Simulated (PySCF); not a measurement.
Compound: C6H7NO2S.
Bonds: C1–S2, S2–O3 (double), S2–O4 (double), S2–C5, C5–C6 (aromatic), C6–C7 (aromatic), C7–C8 (aromatic), C8–N9 (aromatic), N9–C10 (aromatic), C5–C10 (aromatic). Hydrogens: H11, H12, H13 on C1; H14 on C6; H15 on C7; H16 on C8; H17 on C10.

The same species was optimised twice, with GFN2-xTB and with PBE0-D3(BJ)/def2-SVP (PySCF), and the same property calculations (PySCF, gas phase) were run on both structures.

```tsv
coordinate	GFN2-xTB	PBE0-D3(BJ)/def2-SVP	change
C1–S2 (Å)	1.817	1.784	-0.033
S2=O4 (Å)	1.435	1.459	+0.024
S2=O3 (Å)	1.437	1.460	+0.023
C5–C10 (Å)	1.384	1.396	+0.012
S2–C5 (Å)	1.795	1.784	-0.011
C5–C6 (Å)	1.383	1.392	+0.009
C8–N9 (Å)	1.323	1.331	+0.008
N9–C10 (Å)	1.321	1.328	+0.007
C7–C8 (Å)	1.389	1.397	+0.008
C6–C7 (Å)	1.386	1.391	+0.005
O3–S2–O4 (°)	118.6	121.4	+2.8
C1–S2–O3 (°)	108.6	107.5	-1.1
C1–S2–O4 (°)	108.5	107.5	-1.0
O4–S2–C5 (°)	108.9	107.9	-1.0
C1–S2–C5 (°)	102.7	103.7	+1.0
O3–S2–C5 (°)	108.5	107.5	-1.0
S2–C5–C10 (°)	120.7	120.1	-0.6
C5–C6–C7 (°)	118.1	117.5	-0.6
C1–S2–C5–C6 (°)	94	95	+1
```

Rotational constants: A = 2577, B = 826.4, C = 735.9 MHz (GFN2-xTB) against A = 2554, B = 831.1, C = 732.1 MHz (PBE0-D3(BJ)/def2-SVP). Point groups within 0.08 Å: C1 and C1.

On the GFN2-xTB structure: HOMO (eV) -7.92 [PBE0/pcSseg-1]; LUMO (eV) -1.66 [PBE0/pcSseg-1]; dipole (D) 4.61 [PBE0/pcSseg-1]; GIAO shielding of C1 (ppm) 134.7 [PBE0/pcSseg-1]; GIAO shielding of S2 (ppm) 217.2 [PBE0/pcSseg-1]; GIAO shielding of O3/O4 (mean) (ppm) 132.7 [PBE0/pcSseg-1]; GIAO shielding of C5 (ppm) 41.8 [PBE0/pcSseg-1]; GIAO shielding of C6 (ppm) 45.6 [PBE0/pcSseg-1]; GIAO shielding of C7 (ppm) 58.5 [PBE0/pcSseg-1]; GIAO shielding of C8 (ppm) 27.1 [PBE0/pcSseg-1]; GIAO shielding of N9 (ppm) -95.4 [PBE0/pcSseg-1].

Problem. What do these properties become on the PBE0-D3(BJ)/def2-SVP structure?

Solution. 
```tsv
property	level	on GFN2-xTB	on PBE0-D3(BJ)/def2-SVP	change
HOMO (eV)	PBE0/pcSseg-1	-7.92	-7.94	-0.02
LUMO (eV)	PBE0/pcSseg-1	-1.66	-1.73	-0.07
dipole (D)	PBE0/pcSseg-1	4.61	4.60	-0.01
energy, GFN2-xTB geometry as zero (kcal/mol)	PBE0/pcSseg-1	0.0	-2.3	-2.3
GIAO shielding of C1 (ppm)	PBE0/pcSseg-1	134.7	134.7	0.0
GIAO shielding of S2 (ppm)	PBE0/pcSseg-1	217.2	207.4	-9.8
GIAO shielding of O3/O4 (mean) (ppm)	PBE0/pcSseg-1	132.7	123.4	-9.3
GIAO shielding of C5 (ppm)	PBE0/pcSseg-1	41.8	41.1	-0.7
GIAO shielding of C6 (ppm)	PBE0/pcSseg-1	45.6	43.3	-2.3
GIAO shielding of C7 (ppm)	PBE0/pcSseg-1	58.5	56.3	-2.2
GIAO shielding of C8 (ppm)	PBE0/pcSseg-1	27.1	24.6	-2.5
GIAO shielding of N9 (ppm)	PBE0/pcSseg-1	-95.4	-99.6	-4.2
```

The heavy atoms differ by 0.032 Å rms after alignment. Among bonds between heavy atoms C1–S2 changes most (-0.033 Å). Changes are differences of the printed values. Neither structure is proved a minimum here.

Shape of the structure used: `[CH3:1][S:2](=[O:3])(=[O:4])[c:5]1[cH:6][cH:7][cH:8][n:9][cH:10]1`: C1–S2–C5–C6 95°.

Wall times with 17 atoms in the input: PBE0/pcSseg-1 NMR shielding (2 runs), 36 to 66 s each; PBE0-D3(BJ)/def2-SVP geometry optimisation, 3.8 min. They ran on one thread (processor not recorded). Each time covers all that its run computed.
